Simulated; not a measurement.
Neutral darmstadtium, 110 electrons, occupied as [Rn] 5f14 6d9.5 7s0.5 (fractional occupations, a model configuration). All-electron calculation, scalar-relativistic Kohn-Sham, exchange-only B88, spin-polarised, spherical densities, finite nucleus; open shells are filled with parallel spins first (spin-orbit coupling, left out, can overturn this in heavy ions); Fermi nuclear charge, rms radius 6.05 fm (estimated from 0.836 A^(1/3) + 0.57 fm). Program: a radial shooting solver on a logarithmic mesh with Libxc functionals.

Normalised radial functions P(r) = r R(r), r in bohr:

```
   r/bohr * 7s down (the largest magnitude, 0.695, reaches the edge; | marks zero)
 0.001609                             | *
 0.001873                             | *
 0.002198                             | *
 0.002579                             | *
 0.003003                             | *
 0.003524                             | *
 0.004102                             | *
 0.004814                             | *
 0.005649                             | *
 0.006577                             | *
 0.007718                             |*
 0.008985                             |*
  0.01054                             *
  0.01237                            *|
   0.0144                            *|
   0.0169                           * |
  0.01968                          *  |
  0.02309                          *  |
   0.0271                          *  |
  0.03155                          *  |
  0.03702                           * |
   0.0431                            *|
  0.05058                             |*
  0.05936                             |  *
   0.0691                             |   *
  0.08109                             |    *
  0.09516                             |   *
   0.1108                             | *
     0.13                           * |
   0.1513                        *    |
   0.1776                       *     |
   0.2084                        *    |
   0.2426                           * |
   0.2847                             |  *
   0.3315                             |      *
    0.389                             |        *
   0.4565                             |     *
   0.5314                             *
   0.6236                      *      |
    0.726                 *           |
    0.852                *            |
   0.9998                     *       |
    1.164                             *
    1.366                             |         *
     1.59                             |                  *
    1.866                             |                        *
     2.19                             |                          *
    2.549                             |                         *
    2.992                             |                      *
    3.483                             |                 *
    4.087                             |            *
    4.796                             |        *
    5.583                             |    *
    6.552                             |  *
    7.628                             |*
    8.951                             |*
```

7s down (empty): eigenvalue -6.641 eV, 6 radial nodes at r = 0.0106, 0.0462, 0.120, 0.260, 0.530, 1.16 bohr, <r> = 2.72 bohr, 90 % of the charge inside 4.06 bohr.

Timing: the calculation behind this took 0.35 s of wall time on one thread (processor not recorded).
